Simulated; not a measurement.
Trend from F4+ to At4+: ionisation energy by Delta-SCF between NIST ground configurations, and size. All-electron calculation, scalar-relativistic Kohn-Sham, LDA (Slater exchange, Perdew-Wang correlation), spin-polarised, spherical densities, point nucleus; open shells are filled with parallel spins first (spin-orbit coupling, left out, can overturn this in heavy ions). Program: a radial shooting solver on a logarithmic mesh with Libxc functionals.

| species | configuration | IE (eV) | NIST (eV) | kind | outermost | <r> outermost (bohr) | r at 0.001 e/bohr^3 (bohr) |
|---|---|---|---|---|---|---|---|
| F4+ | [He] 2s2 2p1 | 114.51 | 114.25 | semi-emp. | 2s | 0.847 | 2.07 |
| Cl4+ | [Ne] 3s2 3p1 | 67.684 | 67.7 | semi-emp. | 3p | 1.44 | 2.82 |
| Br4+ | [Ar] 3d10 4s2 4p1 | 59.482 | 59.60 | exp. | 4p | 1.68 | 3.03 |
| I4+ | [Kr] 4d10 5s2 5p1 | 50.738 | 51.52 | exp. | 5p | 2.02 | 3.38 |
| At4+ | [Hg] 6p1 | 47.752 | 50.390 | semi-emp. | 6p | 2.16 | 3.47 |

Reference values: NIST Atomic Spectra Database (exp. = measured, semi-emp. = semi-empirical, theory = theoretical value adopted there). Open shells are spherical and high-spin; term and fine-structure splittings are not resolved. Spin-orbit splitting is averaged out at the scalar-relativistic level. Nuclear size, the Breit interaction and QED, all absent here, shift the 1s and 2s values of heavy ions.

Run times: 10 timed runs behind this took 0.05 to 0.33 s of wall time each (median 0.17 s), on one thread (processor not recorded).
